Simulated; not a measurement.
All-electron atom: Bk I in [Rn] 5f11 (not the ground configuration).

Method: Dirac Kohn-Sham, LDA (Slater exchange, Perdew-Wang correlation), spin-unpolarised, spherical densities, finite nucleus; open shells fill j = l - 1/2 first; Fermi nuclear charge, rms radius 5.82 fm (estimated from 0.836 A^(1/3) + 0.57 fm); computed with a radial shooting solver on a logarithmic mesh with Libxc functionals.

Energy parts (Ry):
total: -64366.4492
kinetic: 81126.1548
electron-nucleus: -168338.8655
Hartree: 23872.6002
exchange-correlation: -1026.3387

Orbitals (lengths in bohr, moments of r in powers of bohr; <r^-3> diverges for s and p1/2; r(max) is where P^2 peaks):
[
 {"orbital": "1s1/2", "occ.": "2", "eigenvalue (Ry)": "-9672.454", "<r^-3>": "-", "<r^4>": "1.477e-07", "<r^2>": "0.0002252", "r(max)": "0.007368"},
 {"orbital": "2s1/2", "occ.": "2", "eigenvalue (Ry)": "-1843.634", "<r^-3>": "-", "<r^4>": "0.00001946", "<r^2>": "0.003285", "r(max)": "0.04474"},
 {"orbital": "2p1/2", "occ.": "2", "eigenvalue (Ry)": "-1783.966", "<r^-3>": "-", "<r^4>": "0.00001090", "<r^2>": "0.002231", "r(max)": "0.03138"},
 {"orbital": "2p3/2", "occ.": "4", "eigenvalue (Ry)": "-1417.137", "<r^-3>": "42880", "<r^4>": "0.00002261", "<r^2>": "0.003389", "r(max)": "0.04099"},
 {"orbital": "3s1/2", "occ.": "2", "eigenvalue (Ry)": "-472.8979", "<r^-3>": "-", "<r^4>": "0.0006910", "<r^2>": "0.02130", "r(max)": "0.1267"},
 {"orbital": "3p1/2", "occ.": "2", "eigenvalue (Ry)": "-445.0371", "<r^-3>": "-", "<r^4>": "0.0005781", "<r^2>": "0.01899", "r(max)": "0.1167"},
 {"orbital": "3p3/2", "occ.": "4", "eigenvalue (Ry)": "-359.3561", "<r^-3>": "10880", "<r^4>": "0.0009819", "<r^2>": "0.02504", "r(max)": "0.1357"},
 {"orbital": "3d3/2", "occ.": "4", "eigenvalue (Ry)": "-314.9368", "<r^-3>": "1949", "<r^4>": "0.0006123", "<r^2>": "0.01865", "r(max)": "0.1038"},
 {"orbital": "3d5/2", "occ.": "6", "eigenvalue (Ry)": "-298.0842", "<r^-3>": "1451", "<r^4>": "0.0007101", "<r^2>": "0.02025", "r(max)": "0.1088"},
 {"orbital": "4s1/2", "occ.": "2", "eigenvalue (Ry)": "-123.7815", "<r^-3>": "-", "<r^4>": "0.01366", "<r^2>": "0.09767", "r(max)": "0.2811"},
 {"orbital": "4p1/2", "occ.": "2", "eigenvalue (Ry)": "-110.9047", "<r^-3>": "-", "<r^4>": "0.01367", "<r^2>": "0.09659", "r(max)": "0.2763"},
 {"orbital": "4p3/2", "occ.": "4", "eigenvalue (Ry)": "-87.95547", "<r^-3>": "2957", "<r^4>": "0.02198", "<r^2>": "0.1230", "r(max)": "0.3125"},
 {"orbital": "4d3/2", "occ.": "4", "eigenvalue (Ry)": "-67.41051", "<r^-3>": "503.1", "<r^4>": "0.02232", "<r^2>": "0.1206", "r(max)": "0.2994"},
 {"orbital": "4d5/2", "occ.": "6", "eigenvalue (Ry)": "-63.26958", "<r^-3>": "363.7", "<r^4>": "0.02534", "<r^2>": "0.1287", "r(max)": "0.3095"},
 {"orbital": "4f5/2", "occ.": "6", "eigenvalue (Ry)": "-36.17815", "<r^-3>": "92.82", "<r^4>": "0.02464", "<r^2>": "0.1186", "r(max)": "0.2596"},
 {"orbital": "4f7/2", "occ.": "8", "eigenvalue (Ry)": "-35.05131", "<r^-3>": "86.23", "<r^4>": "0.02617", "<r^2>": "0.1225", "r(max)": "0.2640"},
 {"orbital": "5s1/2", "occ.": "2", "eigenvalue (Ry)": "-27.83526", "<r^-3>": "-", "<r^4>": "0.2298", "<r^2>": "0.4052", "r(max)": "0.5753"},
 {"orbital": "5p1/2", "occ.": "2", "eigenvalue (Ry)": "-22.60226", "<r^-3>": "-", "<r^4>": "0.2686", "<r^2>": "0.4342", "r(max)": "0.5882"},
 {"orbital": "5p3/2", "occ.": "4", "eigenvalue (Ry)": "-16.79744", "<r^-3>": "743.3", "<r^4>": "0.4392", "<r^2>": "0.5546", "r(max)": "0.6617"},
 {"orbital": "5d3/2", "occ.": "4", "eigenvalue (Ry)": "-9.10715", "<r^-3>": "106.8", "<r^4>": "0.7059", "<r^2>": "0.6835", "r(max)": "0.7054"},
 {"orbital": "5d5/2", "occ.": "6", "eigenvalue (Ry)": "-8.24623", "<r^-3>": "75.72", "<r^4>": "0.8186", "<r^2>": "0.7349", "r(max)": "0.7290"},
 {"orbital": "6s1/2", "occ.": "2", "eigenvalue (Ry)": "-3.78781", "<r^-3>": "-", "<r^4>": "6.029", "<r^2>": "2.031", "r(max)": "1.219"},
 {"orbital": "6p1/2", "occ.": "2", "eigenvalue (Ry)": "-2.28380", "<r^-3>": "-", "<r^4>": "10.44", "<r^2>": "2.607", "r(max)": "1.329"},
 {"orbital": "6p3/2", "occ.": "4", "eigenvalue (Ry)": "-1.43935", "<r^-3>": "98.23", "<r^4>": "22.59", "<r^2>": "3.777", "r(max)": "1.557"},
 {"orbital": "5f5/2", "occ.": "6", "eigenvalue (Ry)": "-0.11378", "<r^-3>": "8.538", "<r^4>": "31.97", "<r^2>": "2.589", "r(max)": "0.8978"},
 {"orbital": "5f7/2", "occ.": "5", "eigenvalue (Ry)": "-0.01891", "<r^-3>": "6.467", "<r^4>": "25930", "<r^2>": "44.62", "r(max)": "0.9187"}
]

The highest occupied level is 5f7/2 at -0.257 eV. The density falls to 0.001 e/bohr^3 at r = 4.19 bohr. Summed over all electrons, <r^2> = 278.3 bohr^2, which gives a Langevin (diamagnetic) susceptibility term of -220 x 10^-6 cm^3/mol. The electron density at the nucleus is 9.41e+06 e/bohr^3.

Timing: the run behind this took 1.7 s of wall time on one thread (processor not recorded).
